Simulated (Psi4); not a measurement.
Here is a job for Psi4.
```
memory 2 GB

molecule mol {
1 1
  Si    1.572593   -0.327879    0.431284
  O     0.045466   -0.197362   -0.520852
  Si   -1.596455    0.446380   -0.137628
  H     2.514909   -0.407110   -0.674558
  H     1.511125    0.921910    1.167076
  H     1.340614   -1.546170    1.190836
  H     0.082109   -0.666977   -1.363317
  H    -2.190547   -0.672979    0.575789
  H    -2.060009    0.686337   -1.495821
  H    -1.227856    1.604865    0.655626
}

set basis def2-sv(p)
set reference rks

energy('b3lyp')
print_variables()
```

**Question.** Predict the nuclear repulsion energy from Psi4 1.11 with B3LYP/def2-SV(P).

**Answer.** 163.6794 Eh

**Question.** Give the total energy at the level B3LYP/def2-SV(P).

**Answer.** -657.9603 Eh

**Question.** What number of basis functions does B3LYP/def2-SV(P) give?

**Answer.** 64
